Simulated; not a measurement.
The gradient vanishes at this geometry of TeCl2 (point group D∞h).

```xyz
3

Te     0.0000     0.0000     0.0000
Cl     0.0000     0.0000     2.4594
Cl     0.0000     0.0000    -2.4594
```
Charge 0, spin multiplicity 1.

Problem. A frequency calculation with PBE/def2-TZVP with def2 ECPs, restricted follows. What does it show?

Solution. First-order saddle, 134i cm⁻¹. Modes (cm⁻¹): 134i, 118, 289, 294. The two bends (134i and 118) would be degenerate in a cylindrically symmetric electronic state. Their splitting shows that this restricted singlet solution breaks that symmetry, and the count of one imaginary mode holds for this solution only; the triplet was not computed. The lowest imaginary mode moves mainly Cl2, Cl3, Te1. Stepping along it and relaxing lowers the energy by 32.7 kcal/mol: the bonds are kept, in a shape that is bent, 100° (that point against this one: Cl–Te 2.35 against 2.46 Å; sorted bond angles differing by up to 80°), and the point group is then C2v (minimum).
